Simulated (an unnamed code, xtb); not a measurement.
PBE against PBE0 for [GeH3O3]+, multiplicity 1. Each level is taken at its own relaxed geometries (xtb for GFN2-xTB; the unnamed code for the rest; where no basis is named, def2-TZVP; correlated levels with the program's default frozen cores; DFT functionals carry a dispersion term only where D3 is named).

The structure compared is the lowest at PBE0 among those that both levels reach and that pass the checks made (modes over 15 cm⁻¹, clear bonding, no singlet with degenerate open orbitals and, where defined, T1 under 0.022 for singlets or 0.03 for open shells and <S²> within 0.1 of the pure value). Its geometry at PBE0:

```xyz
7

O     -1.7029    -0.6953     0.0000
Ge    -0.1089    -0.1384     0.0000
O      1.0272    -1.3944     0.0000
O      0.1552     1.5415     0.0000
H     -2.4006    -0.0228     0.0000
H      1.9691    -1.1734     0.0000
H      1.0607     1.8829     0.0000
```
Charge +1, spin multiplicity 1.

| quantity | GFN2-xTB | PBE | PBE0 | MP2 | PBE − PBE0 |
|---|---|---|---|---|---|
| mean O–Ge bond (Å) | 1.651 | 1.721 | 1.694 | 1.695 | +0.027 |
| mean O–H bond (Å) | 0.969 | 0.981 | 0.968 | 0.974 | +0.013 |
| highest mode (cm⁻¹) | 3453 | 3648 | 3816 | 3752 | -168 |
| harmonic zero-point energy (kcal/mol) | 23.12 | 25.23 | 26.29 | 26.03 | -1.06 |

The ab initio and DFT runs are restricted. MP2 started from a stationary point reached with PBE0/def2-TZVP. Only some starts were tried; other isomers or loose complexes may lie lower. Modes are matched by rank, not by symmetry. 

PBE0 is itself an approximate functional, so these are differences between two approximations. Differences are taken before rounding.
Bonds are judged by distance (1.2 times the sum of covalent radii, 1.32 for bridging hydrogen, 1.5 where pieces are held stiffly; atoms across a flat four-ring of two O, N, S or halogen bridges, and doubly bridged s-block atoms, are not joined).
